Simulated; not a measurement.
# Molecular dynamics of BClFH₄N

input.yaml

```yaml
crystal:
  periodic: [false, false, false]
  atoms:
    - { symbol: B, position_ang: [-0.053282, -0.422205, -0.015107] }
    - { symbol: F, position_ang: [-0.358208, 0.314549, 1.583398] }
    - { symbol: H, position_ang: [1.03744, -0.018952, -0.307998] }
    - { symbol: Cl, position_ang: [-1.444357, 0.001503, -1.061591] }
    - { symbol: "N", position_ang: [-0.151533, -1.75164, 0.69414] }
    - { symbol: H, position_ang: [-0.949123, -2.335373, 0.447359] }
    - { symbol: H, position_ang: [0.700052, -2.306539, 0.747542] }
    - { symbol: H, position_ang: [-0.352786, -0.760843, 1.675156] }
basis:
  gaussian: { orbitals: def2-SVP }
hamiltonian:
  xc: b3lyp
  dispersion: d4
md:
  timestep: 0.5
  n_steps: 200
  ensemble: nve
  temperature: 100.0
  initial_velocities: maxwell_boltzmann
  seed: 2441
```

Command:

```bash
$ dft run input.yaml --threads 1 --pin off --max-ram 2048MiB --backend cpu --events-out ev --progress --plain --runs-dir out
```

It starts at the highest image of a converged band, a first-order saddle point between two minima.

Output, in part (step lines, the closing report, with atoms numbered from 0):

```
md step     0: t =     0.00 fs  T =   100.0 K  F+E_penalty+E_count = -17465.94332972 eV  E_kin = 0.077556 eV  conserved = -17465.86577372 eV  (25 SCF iters)
md step     1: t =     0.50 fs  T =    97.7 K  F+E_penalty+E_count = -17465.94153656 eV  E_kin = 0.075799 eV  conserved = -17465.86573755 eV  (24 SCF iters)
md step     2: t =     1.00 fs  T =    91.8 K  F+E_penalty+E_count = -17465.93682943 eV  E_kin = 0.071204 eV  conserved = -17465.86562539 eV  (23 SCF iters)
md step     3: t =     1.50 fs  T =    84.5 K  F+E_penalty+E_count = -17465.93098070 eV  E_kin = 0.065499 eV  conserved = -17465.86548192 eV  (23 SCF iters)
md step     4: t =     2.00 fs  T =    78.5 K  F+E_penalty+E_count = -17465.92622773 eV  E_kin = 0.060856 eV  conserved = -17465.86537133 eV  (24 SCF iters)
md step     5: t =     2.50 fs  T =    76.0 K  F+E_penalty+E_count = -17465.92428877 eV  E_kin = 0.058946 eV  conserved = -17465.86534310 eV  (23 SCF iters)
md step     6: t =     3.00 fs  T =    77.6 K  F+E_penalty+E_count = -17465.92560916 eV  E_kin = 0.060205 eV  conserved = -17465.86540385 eV  (24 SCF iters)
md step     7: t =     3.50 fs  T =    82.2 K  F+E_penalty+E_count = -17465.92925828 eV  E_kin = 0.063743 eV  conserved = -17465.86551496 eV  (24 SCF iters)
[... lines left out ...]
Total energy: -17466.12946474 eV, -641.8684188616 hartree
Atom 0 at    -0.018815    -1.086034    -0.838559 Å, force    -0.037739    -0.001689     0.264829 eV/Å
Atom 1 at    -0.473145     0.960389     2.589523 Å, force     0.022660    -0.116838    -0.058665 eV/Å
Atom 2 at     0.954107    -1.018839    -1.544182 Å, force    -0.035697    -0.027363     0.074173 eV/Å
Atom 3 at    -1.423276    -0.067022    -1.164219 Å, force    -0.175102     0.194169    -0.197412 eV/Å
Atom 4 at    -0.081017    -1.933828     0.270045 Å, force     0.061184    -0.447175     0.311682 eV/Å
Atom 5 at    -0.959961    -2.085771     0.792695 Å, force     0.760557     0.041661    -0.343289 eV/Å
Atom 6 at     0.684330    -2.595303     0.460795 Å, force    -0.607775     0.347818     0.032563 eV/Å
Atom 7 at    -0.167496     0.166285     2.222978 Å, force     0.011913     0.009416    -0.083881 eV/Å
Dipole moment:     0.238964    -0.755325     0.112182 e Å
```

The steps, from the saved trajectory:

```json
{"time (fs)": "0", "T (K)": "100", "potential energy less start (eV)": "0.000", "conserved less start (meV/atom)": "0.00"}
{"time (fs)": "3", "T (K)": "78", "potential energy less start (eV)": "0.018", "conserved less start (meV/atom)": "0.05"}
{"time (fs)": "6", "T (K)": "93", "potential energy less start (eV)": "0.006", "conserved less start (meV/atom)": "0.03"}
{"time (fs)": "9", "T (K)": "119", "potential energy less start (eV)": "-0.014", "conserved less start (meV/atom)": "0.01"}
{"time (fs)": "12", "T (K)": "135", "potential energy less start (eV)": "-0.027", "conserved less start (meV/atom)": "0.04"}
{"time (fs)": "15", "T (K)": "174", "potential energy less start (eV)": "-0.057", "conserved less start (meV/atom)": "0.03"}
{"time (fs)": "18", "T (K)": "228", "potential energy less start (eV)": "-0.099", "conserved less start (meV/atom)": "0.00"}
{"time (fs)": "21", "T (K)": "251", "potential energy less start (eV)": "-0.117", "conserved less start (meV/atom)": "0.07"}
{"time (fs)": "24", "T (K)": "327", "potential energy less start (eV)": "-0.176", "conserved less start (meV/atom)": "-0.01"}
{"time (fs)": "27", "T (K)": "369", "potential energy less start (eV)": "-0.208", "conserved less start (meV/atom)": "0.02"}
{"time (fs)": "30", "T (K)": "417", "potential energy less start (eV)": "-0.245", "conserved less start (meV/atom)": "0.06"}
{"time (fs)": "33", "T (K)": "493", "potential energy less start (eV)": "-0.305", "conserved less start (meV/atom)": "-0.02"}
{"time (fs)": "36", "T (K)": "519", "potential energy less start (eV)": "-0.324", "conserved less start (meV/atom)": "0.03"}
{"time (fs)": "39", "T (K)": "550", "potential energy less start (eV)": "-0.349", "conserved less start (meV/atom)": "0.06"}
{"time (fs)": "42", "T (K)": "598", "potential energy less start (eV)": "-0.386", "conserved less start (meV/atom)": "-0.02"}
{"time (fs)": "45", "T (K)": "590", "potential energy less start (eV)": "-0.380", "conserved less start (meV/atom)": "0.02"}
{"time (fs)": "48", "T (K)": "585", "potential energy less start (eV)": "-0.376", "conserved less start (meV/atom)": "0.05"}
{"time (fs)": "51", "T (K)": "595", "potential energy less start (eV)": "-0.384", "conserved less start (meV/atom)": "-0.01"}
{"time (fs)": "54", "T (K)": "570", "potential energy less start (eV)": "-0.364", "conserved less start (meV/atom)": "0.02"}
{"time (fs)": "57", "T (K)": "553", "potential energy less start (eV)": "-0.351", "conserved less start (meV/atom)": "0.03"}
{"time (fs)": "60", "T (K)": "545", "potential energy less start (eV)": "-0.345", "conserved less start (meV/atom)": "0.02"}
{"time (fs)": "63", "T (K)": "537", "potential energy less start (eV)": "-0.339", "conserved less start (meV/atom)": "0.01"}
{"time (fs)": "66", "T (K)": "529", "potential energy less start (eV)": "-0.332", "conserved less start (meV/atom)": "0.00"}
{"time (fs)": "69", "T (K)": "504", "potential energy less start (eV)": "-0.313", "conserved less start (meV/atom)": "0.04"}
{"time (fs)": "72", "T (K)": "486", "potential energy less start (eV)": "-0.299", "conserved less start (meV/atom)": "0.03"}
{"time (fs)": "75", "T (K)": "488", "potential energy less start (eV)": "-0.301", "conserved less start (meV/atom)": "-0.04"}
{"time (fs)": "78", "T (K)": "434", "potential energy less start (eV)": "-0.259", "conserved less start (meV/atom)": "0.04"}
{"time (fs)": "81", "T (K)": "411", "potential energy less start (eV)": "-0.241", "conserved less start (meV/atom)": "0.05"}
{"time (fs)": "84", "T (K)": "414", "potential energy less start (eV)": "-0.244", "conserved less start (meV/atom)": "-0.02"}
{"time (fs)": "87", "T (K)": "381", "potential energy less start (eV)": "-0.218", "conserved less start (meV/atom)": "0.02"}
{"time (fs)": "90", "T (K)": "357", "potential energy less start (eV)": "-0.199", "conserved less start (meV/atom)": "0.06"}
{"time (fs)": "93", "T (K)": "370", "potential energy less start (eV)": "-0.209", "conserved less start (meV/atom)": "0.00"}
{"time (fs)": "96", "T (K)": "357", "potential energy less start (eV)": "-0.199", "conserved less start (meV/atom)": "0.01"}
{"time (fs)": "99", "T (K)": "344", "potential energy less start (eV)": "-0.189", "conserved less start (meV/atom)": "0.01"}
```

The run went to its last step. The conserved energy stayed within 0.069 meV per atom of its start (net change 0.0046 meV per atom), so the integration is sound. The kinetic energy rose, since the run started high on the potential surface and went downhill. It ends in pieces (BClH3N + FH), so much of that is their flight and rotation, not heat. A run of 0.1 ps of so small a system gives no equilibrium averages. The orbitals stay closed-shell, which can raise the energy where a bond breaks towards radicals; this wasn't checked here.

Between its relaxed ends the band would form F2–H8 and break B1–F2, N5–H8. These pairs go: F2–H8 1.08 → 0.93 Å, B1–F2 1.79 → 4.02 Å, N5–H8 1.41 → 2.87 Å. In the last frame they stand as after the step (other bonds may differ from the relaxed reactants and products). It ends as BClH3N + FH. Pairs count as bonded within 1.25 times the sum of covalent radii (0.12 Å more for H–H).

Last frame:

```xyz
8
Properties=species:S:1:pos:R:3
B -0.019 -1.086 -0.839
F -0.473 0.960 2.590
H 0.954 -1.019 -1.544
Cl -1.423 -0.067 -1.164
N -0.081 -1.934 0.270
H -0.960 -2.086 0.793
H 0.684 -2.595 0.461
H -0.168 0.166 2.223
```

Time of the run: 7.3 min on 1 thread of Arm Neoverse V2 (shared host), peak memory 0.15 GiB.
